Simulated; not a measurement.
`CO[SiH2]OC(C)=O` + ethanol → `CCO[SiH2]OC` + acetic acid  (ligand exchange at the Si–O bond)

Program: an electronic-structure code. Geometries: PBE0-D4/def2-TZVP. ΔE: electronic, gas phase. CCSD(T)/CBS adds triple-zeta CCSD(T) − MP2 to the extrapolated MP2 energy (def2 sets, frozen cores). DFT in def2-TZVPP. One conformer a species, not always the lowest.

```tsv
level	ΔE (kcal/mol)
ωB97M-V	-3.7
CCSD/def2-TZVPP	-3.5
MP2/CBS(def2)	-3.6
CCSD/CBS(def2)	-3.4
```

(1) What does CCSD(T)/CBS give? (Estimate.)

Largest T1 diagnostic among the species: 0.015.

## Answers

(1) Computed: -3.4 kcal/mol. The listed levels differ from it by -0.3, -0.1, -0.2, 0.0 kcal/mol.

CCSD(T)/CBS has its own doubt, a few kJ/mol and more with outer-core shells, so smaller differences from it don't rank the levels.

Wall-clock times of runs on species here: PBE0-D4/def2-TZVP vibrational analysis (3 runs), 43 to 77 s each. They ran on 2 to 3 threads (processor not recorded), plus one NVIDIA H100 GPU for one of the runs. Some shared GPUs; development build.
